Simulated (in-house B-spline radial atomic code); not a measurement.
Ionisation energies with and without relativity, with size and susceptibility from the Dirac run. Dirac energy differences include first-order Breit, QED and recoil terms. NIST's values go from ground level to ground level; the uncertainty of those that are theory runs from under 0.1 % in few-electron ions to several per cent in heavy many-electron ones. Computed with a B-spline radial code for spherical atoms: non-relativistic Hartree-Fock and Dirac-Hartree-Fock, averages of the configuration (point nuclei without relativity, finite nuclei with it).

For ions that NIST doesn't list, the configuration is carried over from the isoelectronic series.

| ion | configuration | configuration after | ionisation non-relativistic (eV) | ionisation Dirac Breit and QED (eV) | tabulated value (eV) | tabulated kind | radius at density 0.001 (bohr) | diamagnetic susceptibility (10⁻⁶ cm³/mol) |
| --- | --- | --- | --- | --- | --- | --- | --- | --- |
| Se3+ | [Ar] 3d10 4s2 4p1 | [Ar] 3d10 4s2 | 41.72 | 41.81 | 42.947 | measured | 3.303 | -14.768 |
| Tm3+ | [Xe] 4f12 | [Xe] 4f11 | 47.34 | 41.53 | 42.41 | semi-empirical | 3.09 | -25.749 |
| Pu3+ | [Rn] 5f5 | [Rn] 5f4 | ? | ? | ? | semi-empirical | ? | ? |
| Cm3+ | [Rn] 5f7 | [Rn] 5f6 | ? | ? | ? | semi-empirical | ? | ? |
| Rg3+ | [Rn] 5f14 6d6 7s2 | [Rn] 5f14 6d5 7s2 | - | 45.80 | - | - | 3.735 | -45.698 |

(1) Fill in the row of Pu3+.

(2) Fill in the row of Cm3+.

Answers

(1) ionisation non-relativistic (eV): 40.07; ionisation Dirac Breit and QED (eV): 32.50; tabulated value (eV): 35; radius at density 0.001 (bohr): 3.52; diamagnetic susceptibility (10⁻⁶ cm³/mol): -40.538.

(2) ionisation non-relativistic (eV): 43.35; ionisation Dirac Breit and QED (eV): 35.05; tabulated value (eV): 37.7; radius at density 0.001 (bohr): 3.44; diamagnetic susceptibility (10⁻⁶ cm³/mol): -39.691.

Cost: 19 timed runs behind this took 0.04 to 2.3 s of wall time each (median 1.3 s), on one thread (processor not recorded).
